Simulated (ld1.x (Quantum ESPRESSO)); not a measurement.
Building the PAW potential for V (Z = 23) (PBE, scalar-relativistic).

The input file (ld1.x (Quantum ESPRESSO) 7.5):

```
&input
   title='V', zed=23., rel=1, dft='PBE', iswitch=3,
   config='[Ar] 3d3 4s1.5 4p0.5',
   nld=3, rlderiv=1.95, eminld=-7.0, emaxld=5.0, deld=0.02
 /
 &inputp
   pseudotype=3, lpaw=.true., tm=.true., lloc=-1, rcloc=1.45,
   nlcc=.true., new_core_ps=.true.,
   which_augfun='BG', rmatch_augfun=1.10,
   file_pseudopw='V.UPF', file_wfcaegen='ae.wfc', file_wfcncgen='nc.wfc', file_beta='beta', file_chi='chi', file_wfcusgen='us.wfc'
 /
6
3S  1  0   2.00   0.00  1.35  1.50  0.0
4S  2  0   1.50   0.00  1.35  1.50  0.0
3P  2  1   6.00   0.00  1.40  1.55  0.0
4P  3  1   0.50   0.00  1.40  1.55  0.0
3D  3  2   3.00   0.00  1.60  1.80  0.0
3D  3  2   0.00   1.80  1.60  1.80  0.0
 &test
   configts(1)='3s2 3p6 3d3 4s1.5 4p0.5'
 /
```

Command:

```bash
ld1.x < V.in > V.out
```

The program printed (shortened: banner, matrices, multipoles, cross overlaps and the repeated all-electron block are left out):

```
Program LD1 v.7.5
     --------------------------- All-electron run ----------------------------

     V
     scalar relativistic calculation

     atomic number is 23.00
     dft =PBE   lsd =0 sic =0 latt =0  beta=0.20 tr2=1.0E-14
     Exchange-correlation= PBE
                           (   1   4   3   4   0   0   0)
     mesh =1181 r(mesh) = 100.93793 a.u. xmin = -7.00 dx = 0.01250
     1 Ry =  13.60569312 eV, c = 137.03599908

     n l     nl                  e(Ry)          e(Ha)          e(eV)
     1 0     1S 1( 2.00)      -394.3507      -197.1753     -5365.4143
     2 0     2S 1( 2.00)       -44.3450       -22.1725      -603.3451
     2 1     2P 1( 6.00)       -37.0334       -18.5167      -503.8654
     3 0     3S 1( 2.00)        -5.2161        -2.6080       -70.9683
     3 1     3P 1( 6.00)        -3.2909        -1.6455       -44.7753
     3 2     3D 1( 3.00)        -0.4303        -0.2152        -5.8550
     4 0     4S 1( 1.50)        -0.3778        -0.1889        -5.1401
     4 1     4P 1( 0.50)        -0.1316        -0.0658        -1.7912

     final scf error:  4.7E-15 reached in  27 iterations

     Etot =   -1897.891466 Ry,    -948.945733 Ha,  -25822.128867 eV

     Ekin =    1915.476898 Ry,     957.738449 Ha,   26061.390853 eV
     Encl =   -4516.056155 Ry,   -2258.028077 Ha,  -61444.074165 eV
     Eh   =     792.867296 Ry,     396.433648 Ha,   10787.509118 eV
     Exc  =     -90.179505 Ry,     -45.089753 Ha,   -1226.954672 eV

     normalization and overlap integrals

     s(1S/1S) =  1.000000  <r> =   0.0664  <r2> =    0.0059  r(max) =   0.0435
     s(2S/2S) =  1.000000  <r> =   0.3082  <r2> =    0.1123  r(max) =   0.2565
     s(2P/2P) =  1.000000  <r> =   0.2741  <r2> =    0.0926  r(max) =   0.2074
     s(3S/3S) =  1.000000  <r> =   0.9485  <r2> =    1.0381  r(max) =   0.8204
     s(3P/3P) =  1.000000  <r> =   1.0165  <r2> =    1.2182  r(max) =   0.8411
     s(3D/3D) =  1.000000  <r> =   1.4326  <r2> =    2.7717  r(max) =   0.8954
     s(4S/4S) =  1.000000  <r> =   3.3103  <r2> =   12.6630  r(max) =   2.7237
     s(4P/4P) =  1.000000  <r> =   4.6117  <r2> =   25.2014  r(max) =   3.5859

     ------------------------ End of All-electron run ------------------------

     --------------------- Generating PAW atomic setup --------------------

      Generating local potential from pseudized AE potential:
      Matching radius rcloc =   1.4500

      Local pseudo, rcloc= 1.440 Estimated cut-off energy=    11.91 Ry

      Computing core charge for nlcc:

       r > 0.48 : true rho core
      Core charge pseudized with two Bessel functions
      Integrated core pseudo-charge :   6.55
      Wfc-us  3S rcutus= 1.514  Estimated cut-off energy=    23.42 Ry
      Wfc-us  4S rcutus= 1.514  Estimated cut-off energy=    47.45 Ry
      Wfc-us  3P rcutus= 1.552  Estimated cut-off energy=    34.57 Ry
      Wfc-us  4P rcutus= 1.552  Estimated cut-off energy=    63.06 Ry
      Wfc-us  3D rcutus= 1.803  Estimated cut-off energy=    35.53 Ry
      Wfc-us  3D rcutus= 1.803  Estimated cut-off energy=    65.00 Ry

     Required augmentation: BG   radius:    1.100000
     Message from routine us2paw:
     WARNING: using Bloechl style augmentation functions is not a good idea, as analytical overlap are not implemented in pwscf: use BESSEL or GAUSS instead.
     Message from routine us2paw:
     WARNING: using Bloechl style augmentation functions is not a good idea, as analytical overlap are not implemented in pwscf: use BESSEL or GAUSS instead.
     Message from routine us2paw:
     WARNING: using Bloechl style augmentation functions is not a good idea, as analytical overlap are not implemented in pwscf: use BESSEL or GAUSS instead.
     Message from routine us2paw:
     WARNING: using Bloechl style augmentation functions is not a good idea, as analytical overlap are not implemented in pwscf: use BESSEL or GAUSS instead.
     [... 1 repeated lines left out ...]
     WARNING: using Bloechl style augmentation functions is not a good idea, as analytical overlap are not implemented in pwscf: use BESSEL or GAUSS instead.
     [... 1 repeated lines left out ...]
     WARNING: using Bloechl style augmentation functions is not a good idea, as analytical overlap are not implemented in pwscf: use BESSEL or GAUSS instead.
     [... 1 repeated lines left out ...]
     WARNING: using Bloechl style augmentation functions is not a good idea, as analytical overlap are not implemented in pwscf: use BESSEL or GAUSS instead.
     [... 1 repeated lines left out ...]
     WARNING: using Bloechl style augmentation functions is not a good idea, as analytical overlap are not implemented in pwscf: use BESSEL or GAUSS instead.
     [... 1 repeated lines left out ...]
     WARNING: using Bloechl style augmentation functions is not a good idea, as analytical overlap are not implemented in pwscf: use BESSEL or GAUSS instead.
     [... 1 repeated lines left out ...]
     WARNING: using Bloechl style augmentation functions is not a good idea, as analytical overlap are not implemented in pwscf: use BESSEL or GAUSS instead.
     [... 1 repeated lines left out ...]
     WARNING: using Bloechl style augmentation functions is not a good idea, as analytical overlap are not implemented in pwscf: use BESSEL or GAUSS instead.
     [... 1 repeated lines left out ...]
     WARNING: using Bloechl style augmentation functions is not a good idea, as analytical overlap are not implemented in pwscf: use BESSEL or GAUSS instead.
     [... 1 repeated lines left out ...]
     WARNING: using Bloechl style augmentation functions is not a good idea, as analytical overlap are not implemented in pwscf: use BESSEL or GAUSS instead.
     [... 1 repeated lines left out ...]
     WARNING: using Bloechl style augmentation functions is not a good idea, as analytical overlap are not implemented in pwscf: use BESSEL or GAUSS instead.
     [... 1 repeated lines left out ...]
     WARNING: using Bloechl style augmentation functions is not a good idea, as analytical overlap are not implemented in pwscf: use BESSEL or GAUSS instead.
     [... 1 repeated lines left out ...]
     WARNING: using Bloechl style augmentation functions is not a good idea, as analytical overlap are not implemented in pwscf: use BESSEL or GAUSS instead.
     [... 1 repeated lines left out ...]
     WARNING: using Bloechl style augmentation functions is not a good idea, as analytical overlap are not implemented in pwscf: use BESSEL or GAUSS instead.
     [... 1 repeated lines left out ...]
     WARNING: using Bloechl style augmentation functions is not a good idea, as analytical overlap are not implemented in pwscf: use BESSEL or GAUSS instead.
     [... 1 repeated lines left out ...]
     WARNING: using Bloechl style augmentation functions is not a good idea, as analytical overlap are not implemented in pwscf: use BESSEL or GAUSS instead.
     [... 1 repeated lines left out ...]
     WARNING: using Bloechl style augmentation functions is not a good idea, as analytical overlap are not implemented in pwscf: use BESSEL or GAUSS instead.
     [... 1 repeated lines left out ...]
     WARNING: using Bloechl style augmentation functions is not a good idea, as analytical overlap are not implemented in pwscf: use BESSEL or GAUSS instead.
     [... 1 repeated lines left out ...]
     WARNING: using Bloechl style augmentation functions is not a good idea, as analytical overlap are not implemented in pwscf: use BESSEL or GAUSS instead.
     [... 1 repeated lines left out ...]
     WARNING: using Bloechl style augmentation functions is not a good idea, as analytical overlap are not implemented in pwscf: use BESSEL or GAUSS instead.
     [... 1 repeated lines left out ...]
     WARNING: using Bloechl style augmentation functions is not a good idea, as analytical overlap are not implemented in pwscf: use BESSEL or GAUSS instead.
     [... 1 repeated lines left out ...]
     WARNING: using Bloechl style augmentation functions is not a good idea, as analytical overlap are not implemented in pwscf: use BESSEL or GAUSS instead.
     [... 1 repeated lines left out ...]
     WARNING: using Bloechl style augmentation functions is not a good idea, as analytical overlap are not implemented in pwscf: use BESSEL or GAUSS instead.
     Gaussians generated with zeta:    25.571410

     Estimated PAW energy = -213.295395 Ryd

     ------------------- End of pseudopotential generation -------------------

     Computing logarithmic derivative in   1.95575
     Computing logarithmic derivative in   1.95575
     Computing the partial wave expansion
     R is outside the sphere for l=    0 j= 0.00
     R is outside the sphere for l=    0 j= 0.00
     R is outside the sphere for l=    1 j= 0.00
     R is outside the sphere for l=    1 j= 0.00
     R is outside the sphere for l=    2 j= 0.00
     R is outside the sphere for l=    2 j= 0.00

     ---------------------- Testing the pseudopotential ----------------------

     V
     scalar relativistic calculation

     atomic number is 23.00   valence charge is 13.00
     dft = SLA  PW   PBX  PBC   lsd =0 sic =0 latt =0  beta=0.20 tr2=1.0E-14
     mesh =1181 r(mesh) = 100.93793 xmin = -7.00 dx = 0.01250

     n l     nl             e AE (Ry)        e PS (Ry)    De AE-PS (Ry)
     1 0     3S   1( 2.00)       -5.21608       -5.21605       -0.00002
     2 1     3P   1( 6.00)       -3.29092       -3.29088       -0.00004
     3 2     3D   1( 3.00)       -0.43034       -0.43029       -0.00005
     2 0     4S   1( 1.50)       -0.37779       -0.37779       -0.00000
     3 1     4P   1( 0.50)       -0.13165       -0.13165       -0.00000

     eps = 1.4E-15  iter =  8

     Etot =   -1897.891466 Ry,    -948.945733 Ha,  -25822.128867 eV
     Etotps =  -213.295387 Ry,    -106.647693 Ha,   -2902.031577 eV

     Ekin =     166.164380 Ry,      83.082190 Ha,    2260.781565 eV
     Encl =    -405.076133 Ry,    -202.538066 Ha,   -5511.341551 eV
     Ehrt =     115.796080 Ry,      57.898040 Ha,    1575.485926 eV
     Ecxc =     -90.179714 Ry,     -45.089857 Ha,   -1226.957518 eV
     (Ecc =     -27.333959 Ry,     -13.666980 Ha,    -371.897460 eV)

     ---------------------- End of pseudopotential test ----------------------
```

Generation and configuration tests took about 4.1 s on one core of a shared server CPU.
